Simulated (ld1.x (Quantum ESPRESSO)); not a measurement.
## Before and after: TM potential for thorium (Th)

- Element: Th
- Generator: ld1.x (Quantum ESPRESSO) 7.5
- Type: norm-conserving Troullier–Martins (Kleinman–Bylander form)
- Functional: BLYP
- Relativity: scalar-relativistic
- Frozen core: [Xe] 4f14 5d10 6s2
- Valence charge: 10
- Reference configuration: 5f0 6p6 6d2 7s2 7p0
- Partial waves: 6p (bound): rc 3.25 bohr; 6d (bound): rc 2.95 bohr; 5f (bound, empty): rc 1.10 bohr; 7s (bound): rc 2.60 bohr
- Local potential: the s channel
- Core correction: none

Change: wave 7s (bound): rc 2.60 bohr becomes 7s (bound): rc 3.84 bohr.

Cutoffs: the cutoffs (Ry, on a coarse ladder) from which the occupation-weighted sum of valence levels, in a spherical-Bessel basis at the reference potential, stays within 10 and 1 mRy of its value at 400 Ry; they do not see the model core or the augmentation charge, which bear on the density cutoff. Errors are all-electron minus pseudo energies relative to the spin-unpolarised reference configuration.

**Question.** Predict the effect on cutoff, ghosts and configuration errors.

**Answer.** The potential gets softer (12 Ry and 40 Ry → 10 Ry and 18 Ry); the number of tests that count goes from 6 to 3; of the 3 tests that both files solve, the error grows in 2 and shrinks in 0 by more than 15 % and 0.3 meV (median size 22.2 → 31.8 meV); neither file shows a bound ghost at the reference potential, the only one tested. A larger radius leaves more room for a smooth pseudo-wave, so fewer plane waves are needed.

```tsv
quantity	base	changed
cutoff, loose	12 Ry	10 Ry
cutoff, tight	40 Ry	18 Ry
loose cutoff by channel (10 mRy a level)	p 8 Ry, d 8 Ry, s 10 Ry	p 8 Ry, d 8 Ry, s 6 Ry
bound ghosts	none	none
tests counted (converged, no solver errors)	6 of 7	3 of 7
error for 5f0 6p6 6d2 7s0 7p0, meV [ΔE 18.96 eV]	+8.0	-8.9
error for 5f0 6p6 6d1 7s0 7p0, meV [ΔE 37.68 eV]	+22	+32
error for 5f0 6p6 6d2 7s0 7p1, meV [ΔE 10.78 eV]	-301	-533
```

Base: The cutoffs count occupied waves only; the empty 5f level needs 120 Ry at the loose tolerance. Tests not counted: 5f0 6p6 6d3 7s1 7p0 (pseudo-atom not self-consistent, printed error +4.7 meV). ld1.x printed “convergence not achieved” for 3 of the counted tests; their residual had stalled under 1e-8, short of the target of 1e-14. Changed file: The cutoffs count occupied waves only; the empty 5f level needs 120 Ry at the loose tolerance. Tests not counted: 5f0 6p6 6d2 7s1 7p0 (pseudo-atom not self-consistent, printed error -2.3 meV); 5f0 6p6 6d2 7s1 7p1 (pseudo-atom not self-consistent, printed error -304 meV); 5f0 6p6 6d3 7s1 7p0 (pseudo-atom not self-consistent, printed error -15 meV); 5f0 6p6 6d2.5 7s1.5 7p0 (pseudo-atom not self-consistent, printed error -4.7 meV).

Timing: two timed runs behind this took 4.5 s of wall time each, on one thread (processor not recorded).
